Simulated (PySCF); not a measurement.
**Finite-field polarisability of Te⁺ (tellurium, charge +1)**

[Kr] 4d10 5s2 5p3, high-spin 4S determinant. Computed with PySCF 2.14 in ANO-RCC-VTZP, with the spin-free X2C one-electron Hamiltonian (Gaussian nucleus). Frozen: [Kr] 4d10. Energy changes in a uniform field (μhartree):

```tsv
axis	F (au)	HF	MP2	CCSD	CCSD(T)
x	0.0034	-102.720	-101.333	-101.461	-101.320
x	0.0068	-410.886	-405.339	-405.853	-405.291
```

(1) Derive α along x at CCSD(T) from the two fields.

(2) And the mean polarisability at each level?

The basis has no added diffuse functions, which lowers α.

## Answers

(1) With ΔE = −αF²/2 − γF⁴/24, α = −(16 ΔE(F) − ΔE(2F))/(6F²) = 17.53 bohr³.

(2) HF 17.77, MP2 17.53, CCSD 17.55, CCSD(T) 17.53 bohr³.
